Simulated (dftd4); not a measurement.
F6Ga2, singlet, at a GFN2-xTB geometry (such geometries of metal compounds can be far from the true shape); D4 for pbe run with dftd4.

Here is a job for dftd4.
```
$ dftd4 mol.xyz --func pbe --charge 0 --json dftd4.json --noedisp

# file mol.xyz
8

Ga     1.49344087    -0.01219312     0.00487667
Ga    -1.49344087     0.01219312    -0.00487667
F      0.00997629     1.22366173     0.00435718
F      2.24652535    -0.02381665     1.54492966
F      2.25665567    -0.01294933    -1.53022501
F     -0.00997629    -1.22366173    -0.00435718
F     -2.25665567     0.01294933     1.53022501
F     -2.24652535     0.02381665    -1.54492966
```

What the program printed (banner, timings and long lists left out):

```
                    ____  _____ _____     ____  _  _
      -------------|  _ \|  ___|_   _|---|  _ \| || |------------
     |             | | | | |_    | | ___ | | | | || |_           |
     |             | |_| |  _|   | ||___|| |_| |__   _|          |
     |             |____/|_|     |_|     |____/   |_|            |
     |             ===================================           |
     |            E. Caldeweyher, S. Ehlert & S. Grimme          |
     |          Mulliken Center for Theoretical Chemistry        |
     |                    University of Bonn                     |
      -----------------------------------------------------------

Rational (Becke-Johnson) damping: pbe-D4-ATM
---------------------
  s6         1.0000
  s8         0.9595
  s9         1.0000
  a1         0.3857
  a2         4.8069
 alp        16.0000
--------------------

Dispersion energy:      -7.8089197032639E-03 Eh

[Info] JSON dump of results written to 'dftd4.json'
```
